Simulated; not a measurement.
The same redistribution along the group B, Al, Ga, In.

Gas-phase electronic energies from the program, PBE0-D4/def2-TZVP geometries. CBS: MP2 limit from def2 TZ/QZ plus the TZ coupled-cluster correction, frozen cores. This one scheme is used for every species. DFT in def2-TZVPP. def2 core potentials past Kr. For Ga, In outer-core shells are correlated without core-valence functions, which leaves a few kJ/mol of doubt a bond. Scalar relativity is left out up to krypton. One conformer a species, not always the lowest.

| reaction | CCSD(T)/CBS(def2) (kJ/mol) |
| --- | --- |
| `COB(F)F` + `F[Si]S` → `COB(F)S` + `F[Si]F` | -12 |
| `C[O][Al]([F])[F]` + `F[Si]S` → `C[O][Al]([F])[SH]` + `F[Si]F` | ? |
| `C[O][Ga]([F])[F]` + `F[Si]S` → `C[O][Ga]([F])[SH]` + `F[Si]F` | -113 |
| `C[O][In]([F])[F]` + `F[Si]S` → `C[O][In]([F])[SH]` + `F[Si]F` | -142 |

**Question.** Fill in the missing values. (Estimate.)

**Answer.** Computed: `C[O][Al]([F])[F]` + `F[Si]S` → `C[O][Al]([F])[SH]` + `F[Si]F`: -25.0 kJ/mol.

Largest T1 diagnostic: 0.017, for `C[O][In]([F])[F]`.

Wall-clock times of runs on species here: PBE0-D4/def2-TZVP vibrational analysis (8 runs), 4.3 s to 5.2 min each. They ran on 2 to 4 threads of AMD EPYC 7R13 or Intel Xeon at 2.8 GHz (where recorded), plus one NVIDIA H100 GPU for one of the runs. Some shared hosts and GPUs; development build.
